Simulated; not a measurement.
Reactions of C3H7GaO, SMILES `CC(O)=[CH][GaH2]`.

Calculated with an electronic-structure code (gas phase, PBE0-D4/def2-TZVP geometries, no zero-point term in ΔE). CCSD(T)/CBS adds triple-zeta CCSD(T) − MP2 to the extrapolated MP2 energy (def2 sets, frozen cores). This one scheme is used for every species, atoms too. Double bonds are as drawn, so ΔE can hold a change between cis and trans. Functionals use def2-TZVPP. Open shells (•) are unrestricted, without spin–orbit coupling. Spin–orbit coupling would lower the free atoms: a little for C, O; clearly for Ga. Bonds to Ga, Se are less sure, by a few kJ/mol each and by 10 to 20 or more in all where they break to atoms, as the def2 sets lack core-valence functions. Scalar relativity is left out up to krypton. One conformer a species, not always the lowest.

```csv
reaction,MP2/CBS(def2) (kcal/mol),r2SCAN-D4 (kcal/mol)
`C/C(O)=[CH]/[GaH2]` + HCl → `C/C(O)=C/Cl` + `[GaH3]`,19.3,16.9
`C/C(O)=[CH]/[GaH2]` + HCl → `O/C(Cl)=[CH]/[GaH2]` + CH₄,7.2,6.3
`C/C(O)=[CH]/[GaH2]` + `C=N` → `C=[N][GaH2]` + `C=C(C)O`,-1.9,-3.3
`C/C(O)=[CH]/[GaH2]` + H₂Se → `C/C(O)=C\[SeH]` + `[GaH3]`,18.2,18.2
`C/C(O)=[CH]/[GaH2]` + `NB1CS1` → `[GaH2][NH]B1CS1` + `C=C(C)O`,-8.7,-7.5
`C/C(O)=[CH]/[GaH2]` + NH₃ → `[NH2][GaH2]` + `C=C(C)O`,-7.8,-7.9
`C/C(O)=[CH]/[GaH2]` + `B1B[SiH2]1` → `[GaH2][B]1B[SiH2]1` + `C=C(C)O`,-4.7,-4.4
`C/C(O)=[CH]/[GaH2]` + acetaldehyde → `C[C](=O)[GaH2]` + `C=C(C)O`,10.5,8.6
`C/C(O)=[CH]/[GaH2]` → 3 C• + Ga• + 7 H• + O•,1075.2,1063.4
`C/C(O)=[CH]/[GaH2]` + CH₄ → `[CH3][GaH2]` + `C=C(C)O`,9.6,9.9
```

**Question.** Give the CCSD(T)/CBS values in the same order. (Estimate.)

**Answer.** Computed: 18.5, 8.0, -2.1, 18.1, -9.1, -8.3, -5.1, 9.2, 1058.4, 8.7 kcal/mol.

Largest T1 diagnostic: 0.017, for `C[C](=O)[GaH2]`.

Wall-clock times of runs on species here (2 to 12 atoms): PBE0-D4/def2-TZVPP single point (20 runs), 0.2 to 7 s each on 2 to 4 threads; PBE0-D4/def2-TZVP vibrational analysis (18 runs), 1.5 s to 3.6 min each on 2 to 4 threads, plus one NVIDIA H100 GPU for one of the runs. They ran on various AMD EPYC, Arm Neoverse and Intel Xeon processors (where recorded). Some hosts and some GPUs were shared with other jobs. The program was a development build.
